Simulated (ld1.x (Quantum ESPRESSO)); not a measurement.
**Cr (Z = 24) RRKJ: all-electron and pseudo phase curves**

ld1.x (Quantum ESPRESSO) 7.5 input, shortened:

```
&input
   title='Cr', zed=24., rel=0, dft='PBESOL', iswitch=3,
   config='[Ar] 3d5 4s0.75 4p0.25'
 /
 &inputp
   pseudotype=2, tm=.false., rho0=0.001, lloc=0,
   nlcc=.true., rcore=0.75
 /
3
3P  2  1   6.00   0.00  1.45  1.45  0.0
3D  3  2   5.00   0.00  1.20  1.20  0.0
3S  1  0   2.00   0.00  0.90  0.90  0.0
 &test
   configts(1)='3s2 3p6 3d5 4s0.75 4p0.25'
 /
```

Occupied shells without a wave of their own: 4p, 4s. They enter only through the test configuration that unscreens the potential, and ld1.x also counts them in the model core charge.

The phase is arctan(r·u′/u) with u = r·R(r), unwrapped; energies in Ry, scanned from -7 to 5 Ry. A pole is an energy at which the radial function vanishes at the test radius. The pseudo phase is shifted by a multiple of π to meet the all-electron one at the reference energy, and phase errors are pseudo minus all-electron; the curves can meet again beyond the range given. Levels narrower than the energy grid can be missing from the lists of poles.

| channel | radius (bohr) | reference energy (Ry) | poles, all-electron | poles, pseudo | unbroken range about the reference energy with phases within 0.05 rad | phase error 1 Ry above the reference energy (rad) |
| --- | --- | --- | --- | --- | --- | --- |
| s | 1.59 | -5.34 | -4.58 | -4.58 | below 2.5 | -0.000 |
| p | 1.59 | -3.33 | -2.36 | -2.36 | below 4.6 | -0.000 |
| d | 1.59 | -0.25 | 1.20 | 1.22 | the whole range | +0.002 |

ld1.x takes every shell without a wave as core, so the model core holds the 4p, 4s electrons as well and exchange and correlation see them twice. This cancels in the reference configuration, but the file is broken for other ones, and its errors say nothing about a proper core correction.

Phases in the s channel:

| E (Ry) | all-electron | pseudo |
| --- | --- | --- |
| -7.00 | 1.099 | 1.099 |
| -6.48 | 0.898 | 0.897 |
| -5.96 | 0.122 | 0.121 |
| -5.44 | -1.144 | -1.144 |
| -4.92 | -1.481 | -1.481 |
| -4.40 | -1.603 | -1.604 |
| -3.88 | -1.669 | -1.670 |
| -3.36 | -1.714 | -1.715 |
| -2.84 | -1.750 | -1.750 |
| -2.32 | -1.781 | -1.782 |
| -1.80 | -1.811 | -1.813 |
| -1.28 | -1.842 | -1.844 |
| -0.76 | -1.875 | -1.879 |
| -0.24 | -1.913 | -1.918 |
| 0.28 | -1.959 | -1.966 |
| 0.80 | -2.015 | -2.026 |
| 1.32 | -2.088 | -2.104 |
| 1.84 | -2.187 | -2.212 |
| 2.36 | -2.327 | -2.368 |
| 2.88 | -2.534 | -2.603 |
| 3.40 | -2.836 | -2.946 |
| 3.92 | -3.229 | -3.364 |
| 4.44 | -3.618 | -3.741 |
| 4.96 | -3.916 | -4.010 |

Cost: the run behind this took 1.5 s of wall time on one thread (processor not recorded).
